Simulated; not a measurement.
The structure below was handed to an optimiser as a first guess. F2H4O2Si2, drawn as O[Si](O)(F)[SiH2]F.

```xyz
10

F     -0.9825    -0.6919    -1.9133
Si    -0.7296    -0.3363    -0.2844
Si     1.3793     0.3419     0.0069
F      2.4339    -0.8812    -0.4777
O     -1.8063     0.9080     0.2046
O     -1.0144    -1.7433     0.6566
H      1.6199     1.5475    -0.7997
H      1.6007     0.6473     1.4281
H     -1.6200     1.6584    -0.4142
H     -0.8810    -1.4504     1.5932
```
Charge 0, spin multiplicity 1.

Task: Where does a relaxation with PBE0/def2-TZVP, restricted take it?

Result: After 22 energy evaluations the energy has fallen by 17.1 kcal/mol and the intended bonds are there. The end point (C1): minimum.

Final geometry:
```xyz
10

F     -1.0126    -0.7306    -1.6242
Si    -0.6514    -0.2905    -0.1286
Si     1.5899     0.3857    -0.0416
F      2.5567    -0.7802    -0.5698
O     -1.6817     0.9150     0.2757
O     -0.8547    -1.5192     0.9110
H      1.7951     1.5760    -0.9086
H      1.9873     0.7240     1.3480
H     -1.9845     1.5040    -0.4174
H     -1.7440    -1.7841     1.1557
```

Another start of this set ends 33.7 kcal/mol lower at this level (O[Si](F)(F)O[SiH3]; Cs). Bonds are judged by distance (1.2 times the sum of covalent radii, 1.32 for bridging hydrogen, 1.5 where pieces are held stiffly; atoms across a flat four-ring of two O, N, S or halogen bridges, and doubly bridged s-block atoms, are not joined).
